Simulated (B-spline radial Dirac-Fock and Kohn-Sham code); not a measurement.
**Core and valence levels of Fr²⁺**

System: Fr²⁺, configuration [Xe] 4f14 5d10 6s2 6p5; nuclear rms radius 5.6951 fm (A = 223).

Calculated with a radial atomic solver, using Dirac-Fock energy differences between relaxed states, corrected for Breit and QED terms. Correlation energy is missing from these numbers. Energies are counted from the vacuum level. Subshells whose hole state is unreliable or did not converge are left out.

All terms are in eV, carry their sign (relaxation lowers the binding energy) and add up to the binding energy; ⟨r⟩ is the mean radius of the orbital in the initial state.

```tsv
subshell	−ε (Koopmans)	relaxation	Gaunt	retardation	self-energy	vacuum polarisation	binding energy	⟨r⟩ (bohr)
K (1s)	101853.0	-99.19	-437.03	41.72	-273.14	63.04	101148.3	0.015
L1 (2s)	18804.5	-59.16	-51.41	3.88	-43.00	9.48	18664.3	0.061
L2 (2p1/2)	18069.6	-64.60	-87.39	8.72	-2.64	0.88	17924.5	0.050
L3 (2p3/2)	15156.6	-59.51	-56.87	13.11	-3.78	-0.30	15049.3	0.060
M1 (3s)	4728.4	-32.92	-9.77	0.70	-10.05	2.19	4678.5	0.160
M2 (3p1/2)	4396.6	-34.37	-16.88	1.40	-0.84	0.22	4346.2	0.151
M3 (3p3/2)	3728.1	-31.57	-10.52	2.57	-0.97	-0.09	3687.5	0.168
M4 (3d3/2)	3197.0	-35.06	-7.44	0.70	0.69	-0.10	3155.8	0.145
M5 (3d5/2)	3058.9	-34.11	-5.13	0.77	0.33	-0.10	3020.7	0.151
N1 (4s)	1198.9	-14.32	-2.06	0.14	-2.59	0.57	1180.6	0.350
N2 (4p1/2)	1051.1	-14.40	-3.72	0.29	-0.16	0.05	1033.2	0.350
N3 (4p3/2)	879.8	-12.89	-2.05	0.58	-0.19	-0.03	865.2	0.383
N4 (4d3/2)	641.0	-13.02	-1.05	0.07	0.21	-0.03	627.2	0.384
N5 (4d5/2)	608.8	-12.56	-0.52	0.09	0.13	-0.03	595.9	0.395
N6 (4f5/2)	295.2	-13.02	0.26	-0.10	0.18	-0.02	282.5	0.393
N7 (4f7/2)	287.4	-12.78	0.49	-0.09	0.15	-0.02	275.2	0.399
O1 (5s)	266.2	-4.77	-0.34	0.01	-0.57	0.13	260.6	0.756
O2 (5p1/2)	209.6	-4.50	-0.64	0.04	0.00	0.01	204.5	0.796
O4 (5d3/2)	87.96	-3.23	-0.03	-0.01	0.06	-0.01	84.75	1.013
O5 (5d5/2)	82.71	-3.05	0.05	-0.01	0.05	-0.01	79.75	1.045
P1 (6s)	51.25	-0.73	-0.04	0.00	-0.10	0.02	50.40	1.771
P2,3 (6p)	31.72	-0.51	-0.04	0.01	0.01	0.00	31.18	2.222
```

For the deepest level, K (1s), the Breit terms make up -0.391 % of the binding energy, QED -0.208 % and orbital relaxation -0.098 %.

Going to the tabulated ground configuration of the next ion removes an electron from P2,3 (6p), computed at 31.18 eV. NIST lists 33.5 ± 1.5 eV as the ionisation energy of this species (semi-empirical), +2.32 eV from the computed value. Where a p, d or f shell is open in either ion the computed value averages over both j values and all terms, while the table refers to the lowest levels; that difference holds spin-orbit splitting (largest in heavy or highly charged ions), term energies where several electrons share open shells, and correlation, and it can reach 10 % or more.
